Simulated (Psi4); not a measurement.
Psi4 was given this input:
```
memory 2 GB

molecule {
1 2
Si   -0.00000000   -0.00000000   -0.54024550
O     0.00000000    0.00000000    0.94542963
}

set {
  basis 6-31g*
  reference uks
}

energy('tpss')
print_variables()
```

What does this run give for the nuclear repulsion energy, <S^2>?


| Item | Result |
|---|---|
| nuclear repulsion energy | 39.8929 Eh |
| <S^2> | 0.756 |

The nuclear repulsion energy follows from the nuclear charges and positions alone. <S^2> belongs to the state on which the SCF converged, which isn't shown to be the lowest.
